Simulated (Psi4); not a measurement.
InO, charge -1, singlet, at a GFN2-xTB geometry of the parent state (such geometries of metal compounds can be far from the true shape) (a state made from the parent by changing its charge) (all electrons, no relativity) (a gas-phase anion, which may not be bound at this level); PBE/3-21G (Psi4).

Psi4 was given this input:
```
memory 2 GB

molecule mol {
-1 1
  In   -0.000000   -0.000000   -0.259256
  O     0.000000    0.000000    1.587945
}

set basis 3-21g
set reference rks
set scf_type pk

energy('pbe')
print_variables()
```

Output, abridged:

```
   => Loading Basis Set <=

    Name: 3-21G
    Role: ORBITAL
    Keyword: BASIS

         ---------------------------------------------------------
                                   SCF
               by Justin Turney, Rob Parrish, Andy Simmonett
                          and Daniel G. A. Smith
                              RKS Reference
         ---------------------------------------------------------

  ==> Geometry <==

    Molecular point group: c2v
    Full point group: C_inf_v

    Geometry (in Angstrom), charge = -1, multiplicity = 1:

       Center              X                  Y                   Z               Mass
    ------------   -----------------  -----------------  -----------------  -----------------
         IN           0.000000000000     0.000000000000    -0.225715008624   114.903878776000
         O            0.000000000000     0.000000000000     1.621485991376    15.994914619570

  Running in c2v symmetry.

  Rotational constants: A = ************  B =      0.35187  C =      0.35187 [cm^-1]
  Rotational constants: A = ************  B =  10548.91802  C =  10548.91802 [MHz]
  Nuclear repulsion =  112.298264554122724

  Charge       = -1
  Multiplicity = 1
  Electrons    = 58
  Nalpha       = 29
  Nbeta        = 29

  ==> Algorithm <==

  SCF Algorithm Type is PK.
  DIIS enabled.
  MOM disabled.
  Fractional occupation disabled.
  Guess Type is SAD.
  Energy threshold   = 1.00e-06
  Density threshold  = 1.00e-06
  Integral threshold = 1.00e-12

  ==> Primary Basis <==

  Basis Set: 3-21G
    Blend: 3-21G
    Number of shells: 18
    Number of basis functions: 42
    Number of Cartesian functions: 42
    Spherical Harmonics?: false
    Max angular momentum: 2

  ==> DFT Potential <==

   => LibXC <=

    Version 7.1.2
    S. Lehtola, C. Steigemann, M. J. T. Oliveira, and M. A. L. Marques,  SoftwareX 7, 1–5 (2018) (10.1016/j.softx.2017.11.002)

   => Composite Functional: PBE <=

    PBE GGA Exchange-Correlation Functional

    J.P. Perdew et. al., Phys. Rev. Lett., 77(18), 3865-3868, 1996

    Deriv               =              1
    GGA                 =           TRUE
    Meta                =          FALSE

    Exchange Hybrid     =          FALSE
    MP2 Hybrid          =          FALSE

   => Exchange Functionals <=

    1.0000     XC_GGA_X_PBE

   => Correlation Functionals <=

    1.0000     XC_GGA_C_PBE

   => LibXC Density Thresholds  <==

    XC_GGA_C_PBE:  1.00E-12
    XC_GGA_X_PBE:  1.00E-15

   => Molecular Quadrature <=

    Radial Scheme          =       TREUTLER
    Pruning Scheme         =           NONE
    Nuclear Scheme         =       TREUTLER

    Blocking Scheme        =         OCTREE
    BS radius alpha        =              1
    Pruning alpha          =              1
    Radial Points          =             75
    Spherical Points       =            302
    Total Points           =          42651
    Total Blocks           =            400
    Max Points             =            256
    Max Functions          =             42
    Weights Tolerance      =       1.00E-15

  ==> Integral Setup <==

  Using in-core PK algorithm.
   Calculation information:
      Number of atoms:                   2
      Number of AO shells:              18
      Number of primitives:             42
      Number of atomic orbitals:        42
      Number of basis functions:        42

      Integral cutoff                 1.00e-12
      Number of threads:                 1

  Performing in-core PK
  Using 816312 doubles for integral storage.
  We computed 13601 shell quartets total.
  Whereas there are 14706 unique shell quartets.

  ==> DiskJK: Disk-Based J/K Matrices <==

    J tasked:                  Yes
    K tasked:                   No
    wK tasked:                  No
    Schwarz Cutoff:          1E-12

  Minimum eigenvalue in the overlap matrix is 1.2736364601E-03.
  Reciprocal condition number of the overlap matrix is 3.2131865241E-04.
    Using symmetric orthogonalization.

  ==> Pre-Iterations <==

  SCF Guess: Superposition of Atomic Densities via on-the-fly atomic UHF (no occupation information).

   -------------------------
    Irrep   Nso     Nmo
   -------------------------
     A1        22      22
     A2         2       2
     B1         9       9
     B2         9       9
   -------------------------
    Total      42      42
   -------------------------

  ==> Iterations <==

                        Total Energy        Delta E     RMS |[F,P]|

   @RKS iter SAD: -5787.71048635071020   -5.78771e+03   0.00000e+00
   @RKS iter   1: -5791.31167599138917   -3.60119e+00   3.69846e-02 ADIIS/DIIS
   @RKS iter   2: -5786.77015546600705    4.54152e+00   7.80049e-02 ADIIS/DIIS
   @RKS iter   3: -5791.68320924172076   -4.91305e+00   1.53583e-02 ADIIS/DIIS
   @RKS iter   4: -5791.73923593411473   -5.60267e-02   1.22948e-02 ADIIS/DIIS
   @RKS iter   5: -5791.77267329856295   -3.34374e-02   6.67976e-03 ADIIS/DIIS
   @RKS iter   6: -5791.78408255230806   -1.14093e-02   3.11468e-03 ADIIS/DIIS
   @RKS iter   7: -5791.78706997220434   -2.98742e-03   5.34544e-04 ADIIS/DIIS
   @RKS iter   8: -5791.78714489348113   -7.49213e-05   1.13151e-04 ADIIS/DIIS
   @RKS iter   9: -5791.78714928507725   -4.39160e-06   8.85464e-06 DIIS
   @RKS iter  10: -5791.78714931100785   -2.59306e-08   9.41048e-07 DIIS
  Energy and wave function converged.

  ==> Post-Iterations <==

   Electrons on quadrature grid:
      Ntotal   =   57.9999996742 ; deviation = -3.258e-07

    Orbital Energies [Eh]
    ---------------------

    Doubly Occupied:

[...]
    Virtual:

[...]
      22A1   196.292258

    Final Occupation by Irrep:
             A1    A2    B1    B2
    DOCC [    15,    2,    6,    6 ]
    NA   [    15,    2,    6,    6 ]
    NB   [    15,    2,    6,    6 ]

  @RKS Final Energy: -5791.78714931100785

   => Energetics <=

    Nuclear Repulsion Energy =            112.2982645541227242
    One-Electron Energy =               -8237.8259491524477198
    Two-Electron Energy =                2497.9370517015759106
    DFT Exchange-Correlation Energy =    -164.1965164142581841
    Empirical Dispersion Energy =           0.0000000000000000
    VV10 Nonlocal Energy =                  0.0000000000000000
    Total Energy =                      -5791.7871493110078518

Computation Completed

Properties will be evaluated at   0.000000,   0.000000,   0.000000 [a0]

Properties computed using the SCF density matrix

 Multipole Moments:

 ------------------------------------------------------------------------------------
     Multipole            Electronic (a.u.)      Nuclear  (a.u.)        Total (a.u.)
 ------------------------------------------------------------------------------------

 L = 1.  Multiply by 2.5417464519 to convert [e a0] to [Debye]
 Dipole X            :          0.0000000            0.0000000            0.0000000
 Dipole Y            :          0.0000000            0.0000000            0.0000000
 Dipole Z            :         -3.9449983            3.6128776           -0.3321207
 Magnitude           :                                                    0.3321207

 ------------------------------------------------------------------------------------

  Variable Map:
  ----------------------------------------------------------------------------
[...]
  Array Variable Map:
  ----------------------------------------------------------------------------
[...]
[...]
```
